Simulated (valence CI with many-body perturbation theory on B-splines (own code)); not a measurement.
E1 transitions of Bh XCV

Calculated by relativistic CI+MBPT: three valence electrons over a frozen Dirac-Fock core [Ne], radial functions for each j: 11 s, 11 p, 9 d, 7 f, 5 g, 2 h, 1 i, with the one-electron correlation potential Σ1, the two-electron term Σ2, the three-electron term Σ3, Breit, model QED; selected CI, second order for the rest (own B-spline code, finite nucleus).

The last digits are not significant, and no measured levels were compared; by estimate large intervals hold to a few tenths of a per cent, small ones and those within an open d or f shell to about a per cent.

Lines 51 to 100 of 245 in falling wavelength, among levels below 6358.5 eV, chosen from the strongest by gf and those to the six lowest levels. Wavelengths and rates use the calculated energies. Electric multipoles are in the length gauge, E1 and E2 with the static RPA response of the core. Weak lines are less certain than strong ones. Lines between different terms over intervals too small for the method are left out, as are lines whose strength nearly cancels. The highest levels of a list are the least certain.

Levels are named by their leading jj configuration (3d3/2^4 stands for four electrons in 3d with j = 3/2), which in mixed levels can hold well under half, so a name can repeat and another be missing. Letters in brackets count levels of one name in rising energy.

```tsv
λ vac (Å)	Upper	Lower	A (s⁻¹)	log gf	Branch %
16.08	(3s 3d3/2 3d5/2) J=3/2 [b]	(3s 3p3/2 3d3/2) J=1/2 [b]	8.36e+11	-0.89	0.6
16.05	(3s 3d3/2 3d5/2) J=7/2 [c]	(3s 3p3/2 3d3/2) J=5/2 [c]	1.90e+12	-0.23	1.6
16.04	(3s 3d3/2 3d5/2) J=5/2 [b]	(3s 3p3/2 3d3/2) J=5/2 [c]	7.31e+11	-0.77	0.5
15.89	(3s 3p1/2 3d5/2) J=3/2	(3s 3p1/2 3p3/2) J=1/2	1.65e+12	-0.60	38.6
15.85	(3s 3p1/2 3d5/2) J=5/2 [a]	(3s 3p1/2 3p3/2) J=5/2	6.38e+10	-1.84	2.8
15.80	(3s 3d3/2 3d5/2) J=1/2	(3s 3p3/2 3d3/2) J=1/2 [b]	1.89e+12	-0.85	1.3
15.78	(3p1/2 3p3/2 3d5/2) J=3/2 [a]	(3p1/2 3p3/2^2) J=3/2	9.00e+11	-0.87	1.9
15.70	(3s 3d3/2 3d5/2) J=5/2 [b]	(3s 3p3/2 3d3/2) J=3/2 [b]	1.15e+12	-0.59	0.9
15.65	(3p1/2 3p3/2 3d5/2) J=5/2 [b]	(3s 3p3/2 3d3/2) J=3/2 [a]	3.87e+11	-1.07	0.6
15.64	(3s 3p3/2 3d5/2) J=1/2	(3s 3p3/2^2) J=1/2	2.36e+12	-0.76	48.3
15.64	(3p1/2 3p3/2 3d5/2) J=1/2	(3p1/2 3p3/2^2) J=1/2	1.79e+12	-0.88	12.9
15.54	(3s 3p3/2 3d5/2) J=5/2 [a]	(3s 3p3/2^2) J=5/2	1.67e+12	-0.44	9.8
15.50	(3s 3d3/2 3d5/2) J=7/2 [b]	(3s 3p3/2 3d3/2) J=5/2 [b]	2.50e+12	-0.14	3.1
15.44	(3s 3p3/2 3d5/2) J=5/2 [b]	(3s 3p3/2^2) J=3/2	3.61e+12	-0.11	3.5
15.44	(3s 3d3/2 3d5/2) J=5/2 [a]	(3s 3p3/2 3d3/2) J=3/2 [a]	1.93e+12	-0.38	2.4
15.44	(3p1/2 3p3/2 3d5/2) J=3/2 [b]	(3p1/2 3p3/2^2) J=1/2	1.60e+12	-0.64	3.3
15.43	(3s 3d3/2 3d5/2) J=3/2 [b]	(3s 3p3/2 3d3/2) J=3/2 [b]	9.74e+11	-0.86	0.7
15.43	(3s 3p1/2 3d5/2) J=5/2 [b]	(3s 3p1/2 3p3/2) J=3/2 [b]	1.24e+12	-0.57	57.0
15.37	(3p1/2 3p3/2 3d5/2) J=5/2 [a]	(3s 3p3/2 3d3/2) J=5/2 [a]	1.11e+12	-0.63	4.0
15.37	(3s^2 3d5/2) J=5/2	(3s^2 3p3/2) J=3/2	2.32e+12	-0.31	100.0
15.35	(3s 3p1/2 3d5/2) J=3/2	(3s 3p1/2 3p3/2) J=3/2 [b]	3.86e+11	-1.26	9.0
15.34	(3s 3p1/2 3d5/2) J=7/2	(3s 3p1/2 3p3/2) J=5/2	1.95e+12	-0.26	97.2
15.32	(3s 3p3/2 3d5/2) J=7/2 [a]	(3s 3p3/2^2) J=5/2	2.68e+12	-0.12	54.5
15.28	(3p1/2^2 3d5/2) J=5/2	(3p1/2^2 3p3/2) J=3/2	1.32e+12	-0.56	58.3
15.28	(3s 3p3/2 3d5/2) J=3/2 [b]	(3s 3p3/2^2) J=1/2	1.81e+12	-0.60	1.7
15.28	(3p1/2 3p3/2 3d5/2) J=5/2 [b]	(3p1/2 3p3/2^2) J=3/2	2.62e+12	-0.26	4.2
15.25	(3s 3p1/2 3d5/2) J=5/2 [a]	(3s 3p1/2 3p3/2) J=3/2 [a]	2.15e+12	-0.35	95.2
15.23	(3s 3d3/2 3d5/2) J=3/2 [a]	(3s 3p3/2 3d3/2) J=3/2 [a]	4.72e+11	-1.18	0.6
15.17	(3s 3d3/2 3d5/2) J=7/2 [a]	(3s 3p3/2 3d3/2) J=5/2 [a]	2.32e+12	-0.19	6.1
15.15	(3s 3d3/2 3d5/2) J=3/2 [a]	(3s 3p3/2 3d3/2) J=1/2 [a]	1.65e+12	-0.64	2.1
15.02	(3s 3p1/2 3d5/2) J=5/2 [b]	(3s 3p1/2 3p3/2) J=5/2	4.09e+11	-1.08	18.8
14.95	(3s 3p1/2 3d5/2) J=3/2	(3s 3p1/2 3p3/2) J=5/2	4.88e+10	-2.18	1.1
14.93	(3s 3d3/2 3d5/2) J=9/2	(3s 3p3/2 3d3/2) J=7/2	2.04e+12	-0.17	1.7
14.89	(3s 3d3/2 3d5/2) J=5/2 [b]	(3s 3p3/2 3d3/2) J=5/2 [b]	2.87e+11	-1.24	0.2
14.72	(3s 3d3/2 3d5/2) J=7/2 [c]	(3s 3p3/2 3d3/2) J=7/2	3.53e+11	-1.04	0.3
14.70	(3s 3p3/2 3d5/2) J=7/2 [b]	(3s 3p3/2^2) J=5/2	1.06e+12	-0.56	1.0
14.49	(3s 3p1/2 3d5/2) J=5/2 [b]	(3s 3p1/2 3p3/2) J=3/2 [a]	4.28e+09	-3.09	0.2
14.42	(3s 3p1/2 3d5/2) J=3/2	(3s 3p1/2 3p3/2) J=3/2 [a]	1.70e+11	-1.67	4.0
12.83	(3p1/2^2 3d3/2) J=3/2	(3s^2 3p3/2) J=3/2	2.08e+08	-4.69	0.1
6.117	(3s^2 3p3/2) J=3/2	(3s 3p1/2^2) J=1/2	4.68e+10	-2.98	43.5
4.773	(3s 3p1/2 3p3/2) J=3/2 [a]	(3s^2 3p1/2) J=1/2	7.10e+11	-2.01	92.3
4.772	(3p1/2 3p3/2 3d3/2) J=3/2 [a]	(3s 3p1/2 3d3/2) J=1/2	4.81e+12	-1.18	7.1
4.770	(3s 3p3/2 3d3/2) J=5/2 [b]	(3s^2 3d3/2) J=3/2	7.81e+12	-0.80	5.9
4.757	(3p1/2 3p3/2 3d5/2) J=7/2	(3s 3p1/2 3d5/2) J=5/2 [b]	4.22e+12	-0.94	7.3
4.757	(3s 3p3/2 3d5/2) J=5/2 [a]	(3s^2 3d5/2) J=5/2	1.41e+13	-0.54	83.2
4.742	(3p1/2 3p3/2^2) J=3/2	(3s 3p1/2 3p3/2) J=1/2	3.29e+13	-0.35	47.1
4.740	(3s 3p3/2^2) J=5/2	(3s^2 3p3/2) J=3/2	2.75e+13	-0.26	99.2
4.735	(3s 3p1/2 3d3/2) J=3/2 [a]	(3s 3p1/2^2) J=1/2	8.16e+10	-2.96	68.4
4.733	(3p1/2 3p3/2 3d5/2) J=3/2 [a]	(3s 3p1/2 3d5/2) J=3/2	2.86e+13	-0.42	61.0
4.731	(3p1/2 3p3/2 3d3/2) J=5/2 [b]	(3s 3p1/2 3d3/2) J=3/2 [b]	3.72e+13	-0.13	34.1
```

**Question.** How does gf follow from A for the line at 15.50 Å?

**Answer.** gf = 1.4992 × (2J+1)_upper × A / σ², with σ = 6450416 cm⁻¹ and 2J+1 = 8: gf = 0.720.

Timing: the calculation behind this took 71 s of wall time on one thread of AMD EPYC 9R45 (Zen 5). The host was shared with other jobs.
